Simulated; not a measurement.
All-electron atom: Po+ in [Xe] 4f14 5d10 6s0.5 6p4.5 (fractional occupations, a model configuration). Method: Dirac Kohn-Sham, PBEsol, spin-unpolarised, spherical densities, point nucleus; open shells fill j = l - 1/2 first; computed with a radial shooting solver on a logarithmic mesh with Libxc functionals.

Radial electron density D(r) = 4 pi r^2 rho(r):

```
   r/bohr * D(r) (the largest magnitude, 159, reaches the edge; | marks zero)
 0.001491 |        *
 0.001735 |          *
  0.00202 |            *
 0.002352 |              *
 0.002738 |                 *
 0.003187 |                     *
 0.003711 |                        *
  0.00432 |                            *
 0.005029 |                                *
 0.005854 |                                   *
 0.006815 |                                      *
 0.007934 |                                         *
 0.009237 |                                          *
  0.01075 |                                          *
  0.01252 |                                         *
  0.01457 |                                        *
  0.01697 |                                      *
  0.01975 |                                     *
  0.02299 |                                      *
  0.02677 |                                        *
  0.03116 |                                            *
  0.03628 |                                                 *
  0.04223 |                                                     *
  0.04916 |                                                      *
  0.05724 |                                                    *
  0.06663 |                                               *
  0.07695 |                                            *
  0.08958 |                                           *
   0.1043 |                                              *
   0.1214 |                                                  *
   0.1413 |                                                   *
   0.1645 |                                             *
   0.1916 |                                    *
    0.223 |                              *
   0.2596 |                              *
   0.3022 |                                 *
   0.3518 |                                  *
   0.4096 |                              *
   0.4768 |                      *
   0.5551 |               *
   0.6462 |           *
   0.7523 |         *
   0.8758 |        *
     1.02 |      *
    1.187 |    *
    1.382 |   *
    1.609 | *
    1.873 | *
     2.18 |*
    2.538 |*
    2.955 |*
     3.44 *
    4.005 *
    4.662 *
    5.427 *
    6.318 *
    7.355 *
    8.563 *
```

D(r) has 4 maxima, at r = 0.0103, 0.0480, 0.133, 0.338 bohr, and minima at 0.0206, 0.0847, 0.242 bohr, inside which lie 2.04, 10.97, 30.15 electrons.

Run time: the calculation behind this took 0.18 s on one thread (processor not recorded).
